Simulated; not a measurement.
Calculated with an electronic-structure code (gas phase, PBE0-D4/def2-TZVP geometries, no zero-point term in ΔE). CCSD(T)/CBS adds triple-zeta CCSD(T) − MP2 to the extrapolated MP2 energy (def2 sets, frozen cores). DFT in def2-TZVPP. B3LYP here is the variant with VWN-RPA as its local correlation; programs differ in this. One conformer a species, not always the lowest.

Consider the redistribution: `BC[SiH](O)F` + `F[SiH2]OBS` → `O[SiH](F)O[SiH2]F` + `BCBS`.

```json
{"level": "ωB97X-V", "ΔE (kJ/mol)": "-13.7"}
{"level": "PBE0", "ΔE (kJ/mol)": "-12.9"}
{"level": "B3LYP", "ΔE (kJ/mol)": "-14.5"}
{"level": "CCSD(T)/def2-TZVPP", "ΔE (kJ/mol)": "-18.2"}
```

(1) What does CCSD(T)/CBS give? (Best estimate.)

Largest T1 diagnostic among the species: 0.014.

Results:

(1) The program gave: -18.6 kJ/mol. The listed levels differ from it by 4.9, 5.7, 4.1, 0.4 kJ/mol.

From PBE to PBE0 (25 % exact exchange), in def2-TZVPP and without D4, ΔE moves by −4.3 kJ/mol. In def2-TZVPP, CCSD(T) changes the Hartree–Fock value by +6.0 kJ/mol (the triples alone add +1.6 kJ/mol) and MP2 changes it by +4.7 kJ/mol.

CCSD(T)/CBS has its own doubt, a few kJ/mol and more with outer-core shells, so smaller differences from it don't rank the levels.

Wall-clock times of runs on species here (9 to 11 atoms): PBE0-D4/def2-TZVPP single point (4 runs), 2.7 to 9.6 s each; CCSD(T)/def2-TZVPP single point (4 runs), 1.8 to 3.3 min each. They ran on 2 to 4 threads of various AMD EPYC, Arm Neoverse and Intel Xeon processors. The hosts were shared, and the program was a development build.
